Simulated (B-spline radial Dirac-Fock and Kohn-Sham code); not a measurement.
# Ionisation of each subshell: Mt⁹⁹⁺

System: the Mt⁹⁹⁺ ion in the configuration [He] 2s2 2p6 (predicted ground configuration); nuclear rms radius 6.0196 fm (A = 277).

Input file task.json (cfg lists n, l and occupation; rrms is the nuclear radius in fm):

```json
{"items": [{
  "Z": 109,
  "q": 99,
  "cfg": [[1, 0, 2], [2, 0, 2], [2, 1, 6]],
  "A": 277,
  "rrms": 6.0196,
  "do": ["binding"]
}]}
```

Command: `python xray_run.py task.json out`

Model: Dirac-Fock (average of configuration) total-energy differences with a finite nucleus, the Breit interaction including its frequency dependence, and self-energy and vacuum-polarisation corrections. Program: a B-spline atomic structure program. Correlation and solid-state effects are left out. Energies are counted from the vacuum level.

All terms are in eV, carry their sign (relaxation lowers the binding energy) and add up to the binding energy; ⟨r⟩ is the mean radius of the orbital in the initial state.

```
subshell  −ε (Koopmans)  relaxation    Gaunt  retardation  self-energy  vacuum polarisation  binding energy  ⟨r⟩ (bohr)
      1s       190717.5      -35.92  -914.81        77.61      -719.76               238.94        189363.6       0.010
      2s        47209.2       -4.14  -117.86         8.51      -139.45                46.23         47002.5       0.042
   2p1/2        46346.5       -7.61  -202.69        11.74       -30.23                11.04         46128.7       0.033
   2p3/2        36763.4       -3.12  -104.68        29.03       -15.18                -0.58         36668.8       0.045
```

For the deepest level, K (1s), the Breit terms make up -0.442 % of the binding energy, QED -0.254 % and orbital relaxation -0.019 %.

Spin-orbit splittings: 2p 9459.9 eV.

Going to the tabulated ground configuration of the next ion removes an electron from L3 (2p3/2), computed at 36668.8 eV. NIST lists 36700 ± 500 eV as the ionisation energy of this species (theoretical), +31.18 eV from the computed value, within the stated uncertainty.
